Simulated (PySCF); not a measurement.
Ni(Cp)2 (C₁₀H₁₀Ni), SMILES [Ni+2].c1cc[cH-]c1.c1cc[cH-]c1 (of its parts, which are bonded in the computed structure), neutral, multiplicity 3.

Geometry optimised at B3LYP-D3(BJ)/def2-SVP. The spin state was assumed, not searched. The isomer is the one that the SMILES or the coordinates give; other isomers of the formula were not compared.

Method: PySCF with PBE/def2-SVP.

Isolated molecule, no solvent.

total energy: -1894.21001 hartree
point group: D5d
α spin, highest occupied and lowest empty level: -3.87 and 0.42 eV
β spin, highest occupied and lowest empty level: -5.04 and -2.68 eV
dipole moment: 0.00 D
quadrupole, principal values (traceless, Buckingham form, about the centre of nuclear charge): -12.74, 6.37, 6.37 D·Å
mean static polarisability: 121.6 bohr³ (18.01 Å³)
polarisability, principal values: 110.8, 110.8, 143.1 bohr³
⟨S²⟩: 2.004 (pure state 2.00)
